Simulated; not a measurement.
Start from `O/C=N/CF` and change one atom or group to get `O/C=N/[SiH2]Cl`.

PBE0-D4/def2-TZVP geometries, multiplicity 1. Each molecule was computed in one conformer, which needn't be the lowest.

```json
{"property": "HOMO–LUMO gap (ωB97M-V/def2-TZVPP) / eV", "`O/C=N/CF`": "12.68"}
{"property": "LUMO energy (PBE0/def2-TZVPP) / eV", "`O/C=N/CF`": "0.27"}
{"property": "HOMO energy (PBE0/def2-TZVPP) / eV", "`O/C=N/CF`": "-7.92"}
{"property": "HOMO–LUMO gap (PBE0/def2-TZVPP) / eV", "`O/C=N/CF`": "8.18"}
{"property": "HOMO energy (ωB97M-V/def2-TZVPP) / eV", "`O/C=N/CF`": "-10.20"}
{"property": "HOMO–LUMO gap (PBE/def2-TZVPP) / eV", "`O/C=N/CF`": "5.73"}
```

Q: Give the same properties after the change, and the shifts. (An estimate is asked.)

A: Computed: 
```csv
property,`O/C=N/[SiH2]Cl`,shift
HOMO–LUMO gap (ωB97M-V/def2-TZVPP) / eV,12.32,-0.36
LUMO energy (PBE0/def2-TZVPP) / eV,-0.40,-0.67
HOMO energy (PBE0/def2-TZVPP) / eV,-8.16,-0.24
HOMO–LUMO gap (PBE0/def2-TZVPP) / eV,7.76,-0.42
HOMO energy (ωB97M-V/def2-TZVPP) / eV,-10.48,-0.28
HOMO–LUMO gap (PBE/def2-TZVPP) / eV,5.26,-0.47
```

With PBE0 the HOMO falls by 0.24 eV and the LUMO falls by 0.67 eV, so the gap narrows by about 0.43 eV. PBE moves the HOMO by -0.19 eV and ωB97M-V by -0.28 eV.

Positive LUMOs are unbound, so they and the gaps depend on the basis.

Wall times of runs on species here (9 atoms): PBE0-D4/def2-TZVPP single point (2 runs), 2.3 to 3.2 s each on 2 to 4 threads; PBE0-D4/def2-TZVP vibrational analysis, 2.2 min on 2 threads. They ran on Arm Neoverse V1 or Intel Xeon Platinum 8375C. The hosts were shared with other jobs. The program was a development build.
